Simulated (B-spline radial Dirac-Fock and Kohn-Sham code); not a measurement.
## Compton profile of Es³⁷⁺

System: the Es³⁷⁺ ion, configuration [Kr] 4d10 4f14 5s2.

Input of the calculation (task.json; shells as n, l, electrons):

```json
{"items": [{
  "Z": 99,
  "q": 37,
  "cfg": [[1, 0, 2], [2, 0, 2], [2, 1, 6], [3, 0, 2], [3, 1, 6], [3, 2, 10], [4, 0, 2], [4, 1, 6], [4, 2, 10], [4, 3, 14], [5, 0, 2]],
  "A": 252,
  "rrms": 5.8505,
  "do": ["scatter"],
  "s": [0.0, 0.05, 0.1, 0.15, 0.2, 0.25, 0.3, 0.35, 0.4, 0.45, 0.5, 0.6, 0.7, 0.8, 0.9, 1.0, 1.1, 1.2, 1.4, 1.6, 1.8, 2.0, 2.5, 3.0, 3.5, 4.0, 5.0, 6.0],
  "pz": [0, 0.1, 0.2, 0.3, 0.4, 0.5, 0.6, 0.8, 1.0, 1.2, 1.4, 1.6, 1.8, 2.0, 2.5, 3.0, 4.0, 5.0, 7.0, 10.0, 15.0, 20.0, 30.0, 40.0, 60.0, 100.0],
  "hv_scatter": [1000, 5000, 8047.8, 17479.3, 20000, 100000, 200000, 1000000]
}]}
```

Run with: `python xray_run.py task.json out`

These are calculated numbers from a radial finite-basis atomic code; the model is the impulse approximation on relativistic Hartree-Fock (Dirac-Fock) wave functions, averaged over the configuration. pz is in atomic units of momentum; subshell profiles are per electron, for a selection of subshells; open shells are spread over both j values by their weights.

| pz | J total | J 2p3/2 | J 3d5/2 | J 4f7/2 | J 5s1/2 |
| --- | --- | --- | --- | --- | --- |
| 0 | 2.686 | 0.0140 | 0.0229 | 0.0400 | 0.170 |
| 0.3 | 2.680 | 0.0140 | 0.0229 | 0.0400 | 0.168 |
| 0.4 | 2.675 | 0.0140 | 0.0229 | 0.0400 | 0.166 |
| 0.5 | 2.668 | 0.0140 | 0.0229 | 0.0400 | 0.163 |
| 0.6 | 2.661 | 0.0140 | 0.0229 | 0.0400 | 0.160 |
| 0.8 | 2.641 | 0.0140 | 0.0229 | 0.0400 | 0.152 |
| 1 | 2.618 | 0.0140 | 0.0229 | 0.0400 | 0.143 |
| 1.2 | 2.591 | 0.0140 | 0.0229 | 0.0400 | 0.132 |
| 1.4 | 2.561 | 0.0140 | 0.0229 | 0.0400 | 0.120 |
| 1.6 | 2.530 | 0.0140 | 0.0229 | 0.0400 | 0.109 |
| 1.8 | 2.497 | 0.0140 | 0.0229 | 0.0400 | 0.0966 |
| 2 | 2.464 | 0.0140 | 0.0229 | 0.0400 | 0.0851 |
| 2.5 | 2.382 | 0.0140 | 0.0229 | 0.0400 | 0.0597 |
| 3 | 2.307 | 0.0140 | 0.0229 | 0.0400 | 0.0416 |
| 4 | 2.174 | 0.0140 | 0.0229 | 0.0398 | 0.0262 |
| 5 | 2.036 | 0.0140 | 0.0229 | 0.0394 | 0.0249 |
| 7 | 1.676 | 0.0139 | 0.0227 | 0.0363 | 0.0172 |
| 10 | 1.126 | 0.0137 | 0.0217 | 0.0262 | 0.00432 |
| 15 | 0.5915 | 0.0130 | 0.0175 | 0.00999 | 0.00286 |
| 20 | 0.3417 | 0.0116 | 0.0117 | 0.00311 | 0.000728 |
| 30 | 0.1409 | 0.00787 | 0.00370 | 0.000296 | 0.000345 |
| 40 | 0.06910 | 0.00455 | 0.00101 | 3.51e-05 | 0.000149 |
| 60 | 0.02312 | 0.00127 | 8.79e-05 | 1.02e-06 | 1.40e-05 |
| 100 | 0.005767 | 0.000115 | 1.93e-06 | < 1e-6 | 8.99e-06 |

J(0) = 2.686. The 5s1/2 subshell gives the largest part, 13 %.

Mean momentum ⟨p⟩ by subshell (a.u.): 1s1/2 129, 2s1/2 45.8, 2p1/2 59.0, 2p3/2 45.1, 3s1/2 22.4, 3p1/2 26.6, 3p3/2 22.5, 3d3/2 27.0, 3d5/2 25.8, 4s1/2 12.2, 4p1/2 13.7, 4p3/2 12.1, 4d3/2 13.7, 4d5/2 13.3, 4f5/2 14.7, 4f7/2 14.5, 5s1/2 7.32.
